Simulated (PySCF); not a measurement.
AlCl, triplet, at a GFN2-xTB geometry (such geometries of metal compounds can be far from the true shape) (an excited state: AlCl's ground state is a closed-shell singlet).

The PySCF input:
```python
from pyscf import gto, scf, dft, solvent

mol = gto.Mole()
mol.atom = '''
    Al   -0.00000000   -0.00000000   -1.17194425
    Cl    0.00000000    0.00000000    0.89619266
'''
mol.basis = 'def2-tzvp'
mol.spin = 2
mol.verbose = 4
mol.build()

mf = dft.UKS(mol)
mf.xc = 'pbe0'
mf = mf.PCM()
mf.with_solvent.method = 'IEF-PCM'
mf.with_solvent.eps = 7.4257
mf.with_solvent.r_probe = 0.5
mf.kernel()
```

Problem. What is the computed Mulliken (on the basis functions themselves) charges in atom order (PBE0/def2-TZVP, IEF-PCM(tetrahydrofuran) (PySCF))?

Solution. Al1 0.20, Cl2 -0.20

Problem. What nuclear repulsion energy does PBE0/def2-TZVP, IEF-PCM(tetrahydrofuran) give?

Solution. 56.5476 Eh

Problem. What number of basis functions does PBE0/def2-TZVP, IEF-PCM(tetrahydrofuran) give?

Solution. 74

Problem. Estimate the total energy that PBE0/def2-TZVP, IEF-PCM(tetrahydrofuran) returns for this input.

Solution. -702.3351 Eh

These values belong to the state on which the SCF converged, which isn't shown to be the lowest triplet.
